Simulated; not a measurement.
Values are calculated unless marked as measured or tabulated.
Md LVII, configuration [Kr] 4d9. Code: a radial shooting solver on a logarithmic mesh with Libxc functionals. Model: scalar-relativistic Kohn-Sham, r2SCAN, spin-polarised, spherical densities, finite nucleus; open shells are filled with parallel spins first (spin-orbit coupling, left out, can overturn this in heavy ions); meta-GGA in the generalised Kohn-Sham scheme; Fermi nuclear charge, rms radius 5.89 fm (estimated from 0.836 A^(1/3) + 0.57 fm).

Normalised radial functions P(r) = r R(r), r in bohr:

r         4s down  4p down    4d up
0.001831   0.5719   0.0460   0.0005
0.002624   0.6496   0.0797   0.0014
0.003761   0.6931   0.1367   0.0035
0.005348   0.6662   0.2272   0.0086
0.007665   0.5177   0.3699   0.0215
0.0109     0.2093   0.5663   0.0515
0.01562   -0.2719   0.8053   0.1211
0.02221   -0.7811   0.9905   0.2640
0.03184   -1.0200   0.9379   0.5351
0.04563   -0.5587   0.3976   0.9440
0.06489    0.5825  -0.5960   1.3318
0.093      1.4581  -1.3891   1.2804
0.1322     0.6246  -0.8088   0.3029
0.1895    -1.5316   1.1412  -1.3558
0.2695    -2.3349   2.2658  -2.1842
0.3863    -1.1731   1.4022  -1.4081
0.5537    -0.1964   0.3032  -0.3543
0.7873    -0.0087   0.0188  -0.0281

4s down: eigenvalue -4612.5 eV, 3 radial nodes at r = 0.0129, 0.0551, 0.148 bohr, <r> = 0.259 bohr, 90 % of the charge inside 0.368 bohr. 4p down: eigenvalue -4055.6 eV, 2 radial nodes at r = 0.0532, 0.156 bohr, <r> = 0.277 bohr, 90 % of the charge inside 0.395 bohr. 4d up: eigenvalue -3605.1 eV, 1 radial node at r = 0.142 bohr, <r> = 0.277 bohr, 90 % of the charge inside 0.403 bohr.

Timing: the run behind this took 0.22 s on one thread (processor not recorded).
